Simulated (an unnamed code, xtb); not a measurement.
Stretching the Ge1–H2 bond in FGeH (SMILES [F][GeH]) (multiplicity 1 held, fragments rigid). Energies count from the point at 1.615 Å.
Geometry at that point (charge 0, multiplicity 1):
```xyz
3

Ge    -0.114    -0.227     0.281
H     -0.985    -1.053    -0.799
F      0.514     0.924    -0.909
```

| level | energy at R = 5.168 Å (eV) | cost |
|---|---|---|
| GFN2-xTB | 3.844 | - |
| U-HF/cc-pVTZ | 2.198 | - |
| U-PBE/cc-pVTZ | 2.966 | - |
| R-B3LYP/cc-pVTZ | 4.374 | ×0.8 |
| R-wB97X-V/cc-pVTZ | 5.678 | ×2 |
| R-MP2/cc-pVTZ | 4.340 | - |
| R-SCS-MP2/cc-pVTZ | 4.020 | - |
| U-SCS-MP2/cc-pVTZ | 3.007 | - |
| U-CCSD/cc-pVTZ | 3.053 | - |
| R-CCSD(T)/cc-pVTZ | 2.397 | ×4 |
| U-CCSD(T)/cc-pVTZ | 3.062 | - |
| FIC-NEVPT4(SD) on CASSCF(2,2)/cc-pVTZ | 3.006 | - |
| FIC-MRCISD on CASSCF(2,2)/cc-pVTZ | 3.023 | - |
| FIC-MRCISD+Q on CASSCF(2,2)/cc-pVTZ | 3.063 | - |

The rows run from 2.198 (U-HF/cc-pVTZ) to 5.678 eV (R-wB97X-V/cc-pVTZ). The R-CCSD(T) value of 2.397 eV, well below U-CCSD(T) (3.062 eV) and FIC-MRCISD+Q (3.063 eV), is a failure of coupled cluster with perturbative triples on a closed-shell reference at a broken bond, not the bond's true energy.

Restricted levels (R-, RO-) in cc, def2 and unpolarised 6-31G sets keep to the state of the molecule at rest. U- levels take the lowest unrestricted solution at each point, which mixes spins at long bonds. Active spaces are followed from a long bond inwards. Curves can end on different states.

Correlated levels freeze the cores. Filled d and f shells under p-block atoms count as core.

Doubts at one or more of the structures used: a spin-contaminated determinant (U-HF/cc-pVTZ, U-PBE/cc-pVTZ, U-SCS-MP2/cc-pVTZ, U-CCSD/cc-pVTZ, U-CCSD(T)/cc-pVTZ); a restricted determinant that unrestricted orbitals would lower (R-B3LYP/cc-pVTZ, R-wB97X-V/cc-pVTZ, R-MP2/cc-pVTZ, R-SCS-MP2/cc-pVTZ, R-CCSD(T)/cc-pVTZ); other coupled-cluster roots lie near (R-CCSD(T)/cc-pVTZ); T1 above 0.05 (R-CCSD(T)/cc-pVTZ).

Run with the unnamed code with Gaussian orbitals; xtb for the GFN methods.  The GFN methods have no spin term and hold the electronic entropy of 300 K.

Costs are rough ratios of core time to R-PBE/cc-pVTZ (about 1.4 s over the structures, on one shared machine); a dash marks a level with no comparable run of its own.
